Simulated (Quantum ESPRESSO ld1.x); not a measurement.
All-electron atom: Cm in [Rn] 5f7 6d1 7s2 (the NIST ground configuration). All-electron calculation, scalar-relativistic Kohn-Sham, LDA (Slater exchange, Perdew-Zunger correlation), spin-polarised, spherical densities, point nucleus; open shells are filled with parallel spins first. Program: ld1.x of Quantum ESPRESSO 7.5.

Normalised radial functions P(r) = r R(r), r in bohr:

| r | 7s up | 7s down | 6d up |
|---|---|---|---|
| 0.0005228 | 0.0168 | 0.0157 | 0.0000 |
| 0.0008449 | 0.0227 | 0.0212 | 0.0000 |
| 0.001365 | 0.0300 | 0.0279 | 0.0000 |
| 0.002207 | 0.0378 | 0.0352 | 0.0001 |
| 0.003595 | 0.0440 | 0.0411 | 0.0002 |
| 0.005809 | 0.0437 | 0.0408 | 0.0008 |
| 0.009388 | 0.0292 | 0.0272 | 0.0028 |
| 0.01517 | -0.0061 | -0.0057 | 0.0089 |
| 0.02452 | -0.0522 | -0.0487 | 0.0261 |
| 0.03962 | -0.0614 | -0.0573 | 0.0640 |
| 0.06403 | 0.0192 | 0.0179 | 0.1148 |
| 0.1043 | 0.0930 | 0.0867 | 0.1029 |
| 0.1686 | -0.0447 | -0.0417 | -0.0611 |
| 0.2724 | -0.1011 | -0.0943 | -0.1681 |
| 0.4403 | 0.1634 | 0.1524 | 0.0990 |
| 0.7115 | -0.0203 | -0.0188 | 0.2496 |
| 1.15 | -0.2763 | -0.2616 | -0.1848 |
| 1.858 | 0.1977 | 0.1686 | -0.5838 |
| 3.027 | 0.5930 | 0.5660 | -0.5403 |
| 4.892 | 0.3954 | 0.4184 | -0.2862 |
| 7.906 | 0.0930 | 0.1144 | -0.0800 |
| 12.78 | 0.0056 | 0.0087 | -0.0087 |

7s up: eigenvalue -4.950 eV, 6 radial nodes at r = 0.0142, 0.0590, 0.152, 0.331, 0.696, 1.60 bohr, <r> = 3.73 bohr, 90 % of the charge inside 5.48 bohr. 7s down: eigenvalue -4.258 eV, 6 radial nodes at r = 0.0142, 0.0590, 0.152, 0.331, 0.696, 1.62 bohr, <r> = 3.92 bohr, 90 % of the charge inside 5.79 bohr. 6d up: eigenvalue -2.573 eV, 3 radial nodes at r = 0.146, 0.386, 0.979 bohr, <r> = 3.04 bohr, 90 % of the charge inside 4.88 bohr.

The run behind this needed 2.3 s of wall time on one thread (processor not recorded).
